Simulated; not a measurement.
Reactions of CH₅BFNS (`CSB(N)F`).

Isolated molecules relaxed with PBE0-D4/def2-TZVP; ΔE leaves out vibrations. CCSD(T)/CBS is the MP2 limit (def2-TZVPP, def2-QZVPP) plus CCSD(T) − MP2 in def2-TZVPP, frozen cores. This one scheme is used for every species. Functionals use def2-TZVPP. Elements past krypton have def2 core potentials. For Br, Ga, In outer-core shells are correlated without core-valence functions, which leaves a few kJ/mol of doubt a bond. Scalar relativity is left out up to krypton. Each species was taken in one conformer, which may not be the lowest.

```
                                                           reaction  CCSD(T)/CBS(def2) (eV)
                          `CSB(N)F` + `CCCCO` → `NB(O)F` + `CCCCSC`                   -1.05
    `CSB(N)F` + `[CH3][In]([F])[F]` → `CB(N)F` + `C[S][In]([F])[F]`                   -0.31
 `CSB(N)F` + `[OH][Ga]([OH])[Cl]` → `C[O][Ga]([OH])[Cl]` + `NB(F)S`                    0.52
`CSB(N)F` + `[CH3][In]([OH])[Br]` → `CSB(C)N` + `[OH][In]([F])[Br]`                    0.78
`CSB(N)F` + `[Cl][Ga]([Cl])[Cl]` → `NB(F)Cl` + `C[S][Ga]([Cl])[Cl]`                       ?
```

Q: Fill in the missing values. (An estimate is asked.)

A: the program gave: `CSB(N)F` + `[Cl][Ga]([Cl])[Cl]` → `NB(F)Cl` + `C[S][Ga]([Cl])[Cl]`: -0.11 eV.

Largest T1 diagnostic: 0.016, for `C[S][In]([F])[F]`.

Wall times of runs on species here: PBE0-D4/def2-TZVP vibrational analysis (11 runs), 43 s to 3.7 min each. They ran on 2 to 4 threads of AMD EPYC 7R13 or Arm Neoverse V1 (where recorded), plus one NVIDIA H100 GPU for one of the runs. Some shared hosts and GPUs; development build.
